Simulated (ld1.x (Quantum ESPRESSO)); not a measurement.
**Building the TM semilocal potential for oxygen (PW91, scalar-relativistic).**

O, norm-conserving Troullier–Martins (semilocal form), made with ld1.x (Quantum ESPRESSO) 7.5 (PW91, scalar-relativistic). Core none, reference 1s2 2s2 2p4. Waves: 1s (bound): rc 0.30 bohr; 2p (bound): rc 1.45 bohr. Local part: the p channel. Core correction: none.

Occupied shells without a wave of their own: 2s. They enter only through the test configuration that unscreens the potential.

All-electron outer shells of the reference configuration (PW91, scalar-relativistic, ld1.x):

| shell | level (eV) | outermost node (bohr) | outermost maximum (bohr) |
| --- | --- | --- | --- |
| 1s | -515.10 | – | 0.13 |
| 2s | -24.01 | 0.28 | 0.87 |
| 2p | -9.11 | – | 0.82 |

(1) Tests: 1s2 2s2 2p3; 1s2 2s2 2p2; 1s2 2s2 2p1; 1s2 2s1 2p4; 1s2 2s2 2p3.5; 1s2 2s2 2p0; 1s2 2s1 2p5. Which has the largest error in its energy relative to the reference configuration, and how large is it?

A Bessel basis up to 400 Ry misses an occupied level by 1.67 Ry, so cutoffs and ghosts were not judged. The potential misses its own reference levels by up to 0.6 eV.

Answers

(1) 1s2 2s2 2p0, with +2076 meV (all-electron minus pseudo) on +181.27 eV.

Cost: the calculation behind this took 0.82 s of wall time on one thread (processor not recorded).
